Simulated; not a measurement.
Stepwise reaction of `C[SiH2]C` with methanol, as a gas-phase model of exchange steps in deposition or etching. ΔE in kJ/mol; ΔG adds harmonic PBE0-D4 terms to CCSD(T)/CBS, at 1 bar.

Computed with an electronic-structure code on PBE0-D4/def2-TZVP structures; ΔE is electronic, products minus reactants. CCSD(T)/CBS adds triple-zeta CCSD(T) − MP2 to the extrapolated MP2 energy (def2 sets, frozen cores). This one scheme is used for every species. Functionals use def2-TZVPP. B3LYP here is the variant with VWN-RPA as its local correlation; programs differ in this. Each species was taken in one conformer, which may not be the lowest.

```tsv
step	reaction	PBE-D4	B3LYP-D4	ωB97M-V	CCSD(T)/CBS	ΔG(600 K)
2	`CO[SiH2]C` + CH₃OH → `CO[SiH2]OC` + CH₄	-106.9	-119.8	-115.8	-116.2	-100.7
```

Q: Give the row of step 1, `C[SiH2]C` + CH₃OH → `CO[SiH2]C` + CH₄. (Estimate.)

A: the program gave:
| step | reaction | PBE-D4 | B3LYP-D4 | ωB97M-V | CCSD(T)/CBS | ΔG(600 K) |
| --- | --- | --- | --- | --- | --- | --- |
| 1 | `C[SiH2]C` + CH₃OH → `CO[SiH2]C` + CH₄ | -90.5 | -103.9 | -99.4 | -99.6 | -91.7 |

Q: By hand: ΔE of the 2 steps together at CCSD(T)/CBS.

A: (-99.6) + (-116.2) = -215.8 kJ/mol, or -107.9 kJ/mol a step.

In ΔE each step is lower than the one before. All are downhill at CCSD(T)/CBS. ΔG lies between -100.7 and -91.7 kJ/mol a step. PBE-D4 differs from CCSD(T)/CBS by 9.1 to 9.3 kJ/mol a step. Isolated molecules leave out the surface, adducts and barriers. Largest T1 diagnostic: 0.011.

Wall times of runs on species here (5 to 13 atoms): PBE-D4/def2-TZVPP single point (5 runs), 0.3 to 2.9 s each; B3LYP-D4/def2-TZVPP single point (5 runs), 0.4 to 5.5 s each; PBE0-D4/def2-TZVP relaxation (5 runs), 0.85 to 53 s each; PBE0-D4/def2-TZVP vibrational analysis (5 runs), 1.7 s to 3.4 min each. They ran on 2 to 4 threads of Arm Neoverse V2 or Intel Xeon Platinum 8259CL (where recorded). Some hosts were shared, so the times are rough. The program was a development build.
